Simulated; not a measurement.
Values are calculated unless marked as measured or tabulated.
Problem. Species: Ac18+. Configuration: [Xe] 4f14 5d3. Level of theory: Dirac Kohn-Sham, LB94 model potential, spin-unpolarised, spherical densities, finite nucleus; open shells fill j = l - 1/2 first; Fermi nuclear charge, rms radius 5.6697 fm (a radial shooting solver on a logarithmic mesh with Libxc functionals). Some entries of the table are withheld. Estimate them.

orbital  occ.  eigenvalue (eV)  <1/r> (bohr^-1)  r(max) (bohr)
1s1/2       2        -107470.3            115.7       0.008611
2s1/2       2        -20153.57            29.07        0.05099
2p1/2       2        -19457.57            29.08        0.03663
2p3/2       4        -16183.74            21.97        0.04522
3s1/2       2        -5313.612            10.61         0.1437
3p1/2       2        -4990.631            10.54            (1)
3p3/2       4        -4243.117            8.667            (2)
3d3/2       4        -3715.406            8.576         0.1158
3d5/2       6        -3560.803            8.184         0.1204
4s1/2       2        -1596.173            4.538            (3)
4p1/2       2        -1451.266            4.440         0.3166
4p3/2       4        -1259.845            3.791         0.3503
4d3/2       4        -1023.911            3.618         0.3386
4d5/2       6        -988.1418            3.481         0.3485
4f5/2       6        -679.0819            3.219            (4)
4f7/2       8        -669.8814            3.168            (5)
5s1/2       2              (6)            2.077         0.6620
5p1/2       2        -557.4312            1.984         0.6802
5p3/2       4        -507.8077            1.756         0.7458
5d3/2       3        -419.6430            1.593            (7)
5d5/2       0        -411.2131            1.549            (8)

Solution. 
(1) 3p1/2 r(max) (bohr): 0.1332
(2) 3p3/2 r(max) (bohr): 0.1502
(3) 4s1/2 r(max) (bohr): 0.3206
(4) 4f5/2 r(max) (bohr): 0.2978
(5) 4f7/2 r(max) (bohr): 0.3023
(6) 5s1/2 eigenvalue (eV): -614.6069
(7) 5d3/2 r(max) (bohr): 0.7961
(8) 5d5/2 r(max) (bohr): 0.8154

Time and hardware: the run behind this took 0.16 s on one thread (processor not recorded).
